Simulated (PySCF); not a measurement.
**Solvent effects on NMR parameters**

Atom-mapped SMILES (the numbers label the heavy atoms): `[CH2:1]=[CH:2][n:3]1[cH:4][cH:5][n:6][cH:7]1`. Hydrogens are named by the atom that carries them. Ha(C1) is cis to N3; Hb(C1) is trans to N3.

GIAO PBE0/pcSseg-1 in PySCF 2.14 on one PBE0-D3(BJ)/def2-SVP conformer, non-relativistic, equivalent nuclei averaged. Solvents enter as an IEF-PCM continuum (cyclohexane with ε = 2.0, acetone with ε = 20.5) around the gas-phase geometry. Shifts are referred to TMS computed in the same medium.

In cyclohexane, δ in ppm: C7 141.9, C5 137.1, C2 136.9, C4 118.2, C1 103.7, H(C4) 7.50, H(C7) 7.29, H(C5) 7.21, H(C2) 6.87, Ha(C1) 5.51, Hb(C1) 5.05. Dipole moment 3.62 D.

Question: How does each δ change in the more polar medium?

Answer: 
| atoms | environment | Δδ, acetone |
| --- | --- | --- |
| C7 | aromatic CH between two ring heteroatoms | +1.9 |
| C5 | aromatic CH next to a ring nitrogen | -0.7 |
| C2 | alkene CH | +1.0 |
| C4 | aromatic CH next to a ring nitrogen | +2.3 |
| C1 | terminal =CH2 carbon | +2.2 |
| H(C4) | hydrogen on an aromatic CH next to a ring nitrogen | +0.29 |
| H(C7) | hydrogen on an aromatic CH between two ring heteroatoms | +0.19 |
| H(C5) | hydrogen on an aromatic CH next to a ring nitrogen | 0.00 |
| H(C2) | hydrogen on an alkene CH | +0.23 |
| Ha(C1) | hydrogen on a terminal =CH2 carbon | +0.20 |
| Hb(C1) | hydrogen on a terminal =CH2 carbon | +0.20 |

Changes are relative to cyclohexane. The dipole moment becomes 4.29 D in acetone.

Question: Which nuclei move most (in ppm), and what does the model miss?

Answer: C4 (aromatic CH next to a ring nitrogen, +2.3 ppm) in acetone. A continuum only polarises the solute; specific hydrogen bonds, the anisotropy of aromatic solvents and changes of geometry or conformer are outside it.

Time and hardware: of two timed runs behind this (PBE0/pcSseg-1 NMR shielding; inputs of 13 atoms), the shorter took 21 s of wall time and the longer 22 s, on one thread (processor not recorded).
